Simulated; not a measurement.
Reactions of C$_{2}$H$_{9}$GaO$_{2}$Si, SMILES `C[O][Ga]([OH])[CH2][SiH3]`.

Gas-phase electronic energies from the program, PBE0-D4/def2-TZVP geometries. CBS: MP2 limit from def2 TZ/QZ plus the TZ coupled-cluster correction, frozen cores. This one scheme is used for every species. Functionals use def2-TZVPP. def2 core potentials past Kr. For Ga, Sb outer-core shells are correlated without core-valence functions, which leaves a few kJ/mol of doubt a bond. Scalar relativity is left out up to krypton. One conformer a species, not always the lowest.

```
                                                                                       reaction  ωB97M-V (eV)  CCSD(T)/CBS(def2) (eV)
`C[O][Ga]([OH])[CH2][SiH3]` + `[NH2][AlH][OH]` → `C[O][Ga]([OH])[OH]` + `[NH2][AlH][CH2][SiH3]`          0.80                    0.84
                   `C[O][Ga]([OH])[CH2][SiH3]` + `C[SiH3]` → `C[O][GaH][OH]` + `[SiH3]CC[SiH3]`          0.64                    0.71
      `C[O][Ga]([OH])[CH2][SiH3]` + `[CH3][AlH][OH]` → `[CH3][AlH][O]C[SiH3]` + `C[O][GaH][OH]`          1.19                    1.32
                 `C[O][Ga]([OH])[CH2][SiH3]` + `O[SiH2]F` → `F[SiH2]OC[SiH3]` + `C[O][GaH][OH]`          1.16                    1.28
      `C[O][Ga]([OH])[CH2][SiH3]` + `[SiH3][SbH2]` → `[OH][GaH][CH2][SiH3]` + `C[O][SbH][SiH3]`          0.75                    0.75
            `C[O][Ga]([OH])[CH2][SiH3]` + `B[SiH2]Cl` → `C[O][Ga]([OH])[Cl]` + `B[SiH2]C[SiH3]`         -0.15                   -0.10
```

Largest T1 diagnostic: 0.015, for `C[O][GaH][OH]`.

Wall-clock times of runs on species here (6 to 15 atoms): PBE0-D4/def2-TZVPP single point (17 runs), 0.7 to 4.5 s each on 2 to 4 threads, plus one NVIDIA H100 GPU for one of the runs; PBE0-D4/def2-TZVP vibrational analysis (10 runs), 18 s to 2.7 min each on 2 to 4 threads, plus one NVIDIA H100 GPU for 2 of the runs. They ran on various AMD EPYC and Arm Neoverse processors (where recorded). Some hosts and some GPUs were shared, and the program was a development build.
